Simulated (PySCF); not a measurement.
A mixed set of molecules. The calculation used TDDFT wB97X-D/def2-SVPD, vertical, gas phase, core orbitals frozen in the response in PySCF 2.14.0, density-fitted response routines. Geometries: PBE0-D3(BJ)/def2-SVP; one conformer of each isolated species. Triplets are in the Tamm–Dancoff approximation.

Task: Rank by computed HOMO–LUMO gap, highest first.
A. `[O+]#[C-]->[Cu][Cl]`
B. `CS[Si@@H](O[SiH3])c1ccco1`
C. `C(C)OB(OCC)OCC`
D. `CC#CCC1CCC1`
E. `CB(C)(C)<-P`

Result: C (11.89 eV), E (11.39 eV), D (11.25 eV), B (9.84 eV), A (8.72 eV).

```tsv
SMILES	gap (eV)	first f ≥ 0.01 (nm)	T1 (eV)	α (au)	f (S1)	S1 mainly
CCOB(OCC)OCC	11.89	154	7.84	99.5	0.002	H→L (79%)
CB(C)(C)<-P	11.39	168	6.70	83.8	0.058	H-2→L (78%)
CC#CCC1CCC1	11.25	176	5.45	94.1	0.000	H→L+5 (19%)
CS[Si@@H](O[SiH3])c1ccco1	9.84	214	3.90	135.0	0.353	H→L (92%)
[O+]#[C-]->[Cu][Cl]	8.72	273	4.18	50.4	0.000	H-1/H→L/L+1 (≥75%)
```

H and L stand for HOMO and LUMO. A slash joins orbitals within 0.01 eV of each other, whose weights are summed (≥ marks a lower bound).

- `CCOB(OCC)OCC`: Löwdin shares by element: HOMO oxygen 57% or more, carbon 16% or more (atoms not listed hold the other 27%); LUMO boron 41%, carbon 15% or more (atoms not listed hold the other 44%).
- `CB(C)(C)<-P`: Löwdin shares by element: HOMO (one of a set within 0.03 eV) carbon 52%, boron 24% (atoms not listed hold the other 24%); LUMO hydrogen 22% or more, boron 21%, phosphorus 20% (atoms not listed hold the other 37%).
- `CC#CCC1CCC1`: Löwdin shares by element: HOMO (one of a set within 0.03 eV) carbon 83% or more (atoms not listed hold the other 17%); LUMO carbon 53% or more (atoms not listed hold the other 47%).
- `CS[Si@@H](O[SiH3])c1ccco1`: Löwdin shares by element: HOMO carbon 76% or more (atoms not listed hold the other 24%); LUMO carbon 47% or more, oxygen 13% or more (atoms not listed hold the other 40%).
- `[O+]#[C-]->[Cu][Cl]`: for S1 the Löwdin share of copper is 12% in HOMO and 20% in LUMO.

Cost: 5 timed runs behind this (TDDFT wB97X-D/def2-SVPD; inputs of 4 to 25 atoms) took 6.8 s to 10 min of wall time each (median 7.4 min), on one thread of AMD EPYC 9R45 or Arm Neoverse V1 (where recorded). Some hosts were shared with other jobs, which can slow a run.
